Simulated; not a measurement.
Values are calculated unless marked as measured or tabulated.
Species: Po4+. Configuration: [Hg]. Code: a radial shooting solver on a logarithmic mesh with Libxc functionals. Model: scalar-relativistic Kohn-Sham, RPBE, spin-unpolarised, spherical densities, point nucleus.

Normalised radial functions P(r) = r R(r), r in bohr:

| r | 4d |
|---|---|
| 0.001667 | 0.0001 |
| 0.001925 | 0.0002 |
| 0.002224 | 0.0003 |
| 0.002589 | 0.0005 |
| 0.00299 | 0.0007 |
| 0.003453 | 0.0010 |
| 0.003987 | 0.0014 |
| 0.004642 | 0.0021 |
| 0.005361 | 0.0031 |
| 0.006191 | 0.0046 |
| 0.00715 | 0.0067 |
| 0.008324 | 0.0099 |
| 0.009613 | 0.0144 |
| 0.0111 | 0.0208 |
| 0.01282 | 0.0300 |
| 0.01493 | 0.0437 |
| 0.01724 | 0.0620 |
| 0.01991 | 0.0872 |
| 0.02299 | 0.1215 |
| 0.02677 | 0.1701 |
| 0.03091 | 0.2306 |
| 0.0357 | 0.3075 |
| 0.04123 | 0.4023 |
| 0.048 | 0.5211 |
| 0.05543 | 0.6477 |
| 0.06402 | 0.7796 |
| 0.07393 | 0.9026 |
| 0.08607 | 1.0004 |
| 0.0994 | 1.0353 |
| 0.1148 | 0.9850 |
| 0.1326 | 0.8249 |
| 0.1543 | 0.5225 |
| 0.1782 | 0.1185 |
| 0.2058 | -0.3640 |
| 0.2377 | -0.8643 |
| 0.2768 | -1.3274 |
| 0.3196 | -1.6281 |
| 0.3691 | -1.7460 |
| 0.4263 | -1.6744 |
| 0.4963 | -1.4327 |
| 0.5731 | -1.1139 |
| 0.6619 | -0.7810 |
| 0.7644 | -0.4912 |
| 0.8899 | -0.2649 |
| 1.028 | -0.1292 |
| 1.187 | -0.0546 |
| 1.371 | -0.0197 |
| 1.596 | -0.0055 |
| 1.843 | -0.0013 |
| 2.128 | -0.0003 |
| 2.458 | 0.0000 |
| 2.862 | 0.0000 |
| 3.305 | 0.0000 |
| 3.817 | 0.0000 |
| 4.408 | 0.0000 |
| 5.131 | 0.0000 |
| 5.926 | 0.0000 |

4d: eigenvalue -499.84 eV, 1 radial node at r = 0.185 bohr, <r> = 0.414 bohr, 90 % of the charge inside 0.615 bohr.

Run time: the calculation behind this took 0.2 s on one thread (processor not recorded).
